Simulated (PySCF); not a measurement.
A mixed set of molecules. Method used: TDDFT CAM-B3LYP/def2-SVPD, vertical, gas phase, core orbitals frozen in the response (PySCF). Geometries: GFN2-xTB; one conformer of each isolated species. Triplets are in the Tamm–Dancoff approximation. Ions are computed without counter-ions or solvent.

Task: Rank by computed S1–T1 gap, highest first.
A. `OCC([SiH3])([SiH3])[SiH3]`
B. `S([SiH2]C(C=O)=C)[SiH3]`
C. `c1pc(C2CC2)cs1`
D. `COC[SiH]([SiH3])[SiH3]`
E. `C1=C(N2CCCC2)[CH+]1`
F. `C[SiH2][SiH2]/C([SiH3])=C\F`
G. `F[C@H]1[SiH2]CC[SiH2][SiH2]1`

Result: F (2.11 eV), C (1.74 eV), E (1.44 eV), D (1.01 eV), G (0.64 eV), B (0.51 eV), A (0.28 eV).

```json
{"SMILES": "C[SiH2][SiH2]/C([SiH3])=C\\F", "S1−T1 (eV)": "2.11", "S1 (eV)": "6.30", "T1 (eV)": "4.19", "S1 mainly": "H→L (72%)", "T1 mainly": "H→L (64%)", "f(S1)": "0.105"}
{"SMILES": "c1pc(C2CC2)cs1", "S1−T1 (eV)": "1.74", "S1 (eV)": "4.81", "T1 (eV)": "3.08", "S1 mainly": "H→L (81%)", "T1 mainly": "H-1→L (56%)", "f(S1)": "0.074"}
{"SMILES": "c1[cH+]c1N1CCCC1", "S1−T1 (eV)": "1.44", "S1 (eV)": "6.10", "T1 (eV)": "4.67", "S1 mainly": "H→L (98%)", "T1 mainly": "H→L (80%)", "f(S1)": "0.028"}
{"SMILES": "COC[SiH]([SiH3])[SiH3]", "S1−T1 (eV)": "1.01", "S1 (eV)": "6.86", "T1 (eV)": "5.85", "S1 mainly": "H-1→L (38%)", "T1 mainly": "H-1→L (74%)", "f(S1)": "0.199"}
{"SMILES": "F[C@H]1[SiH2]CC[SiH2][SiH2]1", "S1−T1 (eV)": "0.64", "S1 (eV)": "6.75", "T1 (eV)": "6.11", "S1 mainly": "H→L (39%)", "T1 mainly": "H→L (40%)", "f(S1)": "0.009"}
{"SMILES": "C=C(C=O)[SiH2]S[SiH3]", "S1−T1 (eV)": "0.51", "S1 (eV)": "3.87", "T1 (eV)": "3.36", "S1 mainly": "H-1→L (89%)", "T1 mainly": "H-1→L (85%)", "f(S1)": "0.001"}
{"SMILES": "OCC([SiH3])([SiH3])[SiH3]", "S1−T1 (eV)": "0.28", "S1 (eV)": "6.93", "T1 (eV)": "6.65", "S1 mainly": "H→L (58%)", "T1 mainly": "H→L (50%)", "f(S1)": "0.001"}
```

H and L stand for HOMO and LUMO. For `c1pc(C2CC2)cs1` the leading configurations of S1 and T1 differ. Singlets come from full response and triplets from the Tamm–Dancoff approximation.

Cost: 7 timed runs behind this (TDDFT CAM-B3LYP/def2-SVPD; inputs of 15 to 18 atoms) needed 53 s to 2.9 min of wall time each (median 82 s), on one thread of various Arm Neoverse and Intel Xeon processors (where recorded). Some hosts were shared with other jobs.
